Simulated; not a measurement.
Consider the ligand exchange at a Ge–C bond: `[CH3][Ge]([NH2])([Cl])[Cl]` + NH₃ → `[NH2][Ge]([NH2])([Cl])[Cl]` + CH₄.

Gas-phase electronic energies from the program, PBE0-D4/def2-TZVP geometries. CBS: MP2 limit from def2 TZ/QZ plus the TZ coupled-cluster correction, frozen cores. This one scheme is used for every species. Functionals use def2-TZVPP. For Ge outer-core shells are correlated without core-valence functions, which leaves a few kJ/mol of doubt a bond. Scalar relativity is left out up to krypton. One conformer a species, not always the lowest.

```
         level  ΔE (kJ/mol)
       PBE0-D4        -32.2
    r2SCAN0-D4        -35.3
        B2PLYP        -36.3
CCSD/CBS(def2)        -31.1
```

Question: What does CCSD(T)/CBS give? (Best estimate.)

Answer: the program gave: -31.1 kJ/mol. The listed levels differ from it by -1.1, -4.2, -5.2, 0.0 kJ/mol.

Largest T1 diagnostic among the species: 0.010.

In def2-TZVPP, CCSD(T) changes the Hartree–Fock value by +7.3 kJ/mol (the triples alone add +0.0 kJ/mol) and MP2 changes it by +7.1 kJ/mol. At CCSD(T), def2-SVP lies −15.4 kJ/mol from the extrapolated value and def2-TZVPP −2.3 kJ/mol.

CCSD(T)/CBS has its own doubt, a few kJ/mol and more with outer-core shells, so smaller differences from it don't rank the levels.

Wall-clock times of runs on species here (4 to 10 atoms): PBE0-D4/def2-TZVPP single point (4 runs), 0.25 to 4.6 s each; CCSD(T)/def2-TZVPP single point (4 runs), 0.55 s to 4.6 min each. They ran on 2 to 4 threads of various AMD EPYC and Arm Neoverse processors (where recorded). Some hosts were shared with other jobs. The program was a development build.
